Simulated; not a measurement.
Task: The mean radii <r> (bohr) of the occupied orbitals of an atom or ion are listed with their occupations. Calculated with a radial shooting solver on a logarithmic mesh with Libxc functionals: scalar-relativistic Kohn-Sham, Slater X-alpha with alpha = 0.702, spin-polarised, spherical densities, finite nucleus; Fermi nuclear charge, rms radius of each element as measured or else 0.836 A^(1/3) + 0.57 fm.

orbital  occ.      <r>
1s down     1  0.01240
1s up       1  0.01240
2s up       1  0.05201
2s down     1  0.05201
2p up       3  0.04935
2p down     3  0.04935
3s up       1   0.1344
3s down     1   0.1344
3p up       3   0.1400
3p down     3   0.1400
3d up       5   0.1278
3d down     5   0.1278
4s up       1   0.2890
4s down     1   0.2890
4p up       3   0.3140
4p down     3   0.3140
4d up       5   0.3246
4d down     5   0.3245
4f up       7   0.3154
4f down     7   0.3153
5s up       1   0.5890
5s down     1   0.5882
5p up       3   0.6668
5p down     3   0.6657
5d up       5   0.7730
5d down     5   0.7718
6s up       1    1.297
6s down     1    1.305
6p up       3    1.635
6p down     3    1.658
5f up       7    1.167
5f down     3    1.197

Name the element and its charge. Open shells, if any, are filled with parallel spins first.

Result: Z = 98, californium, charge +2: Cf2+ in [Rn] 5f10. The 1s radius gives Z: for a bare nucleus <r> = (2 gamma + 1)/(2Z) with gamma = sqrt(1 - (Z/c)^2), 0.01223 bohr for Z = 98, and screening makes it slightly larger (0.01240 here). The occupations add up to 96, and the charge is Z minus that.

The calculation behind this needed 0.35 s of wall time on one thread (processor not recorded).
